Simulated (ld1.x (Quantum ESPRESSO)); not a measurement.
**Sc (Z = 21): RRKJ pseudisation with PBEsol, scalar-relativistic reference atom.**

ld1.x (Quantum ESPRESSO) 7.5 input, shortened:

```
&input
   title='Sc', zed=21., rel=1, dft='PBESOL', iswitch=3,
   config='[Ar] 3d1 4s2 4p0'
 /
 &inputp
   pseudotype=2, tm=.false., lloc=2,
   nlcc=.false.
 /
3
4S  1  0   2.00   0.00  2.20  2.20  0.0
4P  2  1   0.00   0.00  3.95  3.95  0.0
3D  3  2   1.00   0.00  2.45  2.45  0.0
 &test
   configts(1)='3d1 4s2 4p0'
 /
```

(1) Does this generation succeed?

Results:

(1) No. ld1.x (Quantum ESPRESSO) 7.5 stopped with "compute_chi: n is too large": the Bessel-function wave could not be built (negative determinant in compute_phi), and the routine for χ then failed on it.

The calculation behind this lasted 0.09 s of wall time on one thread (processor not recorded).
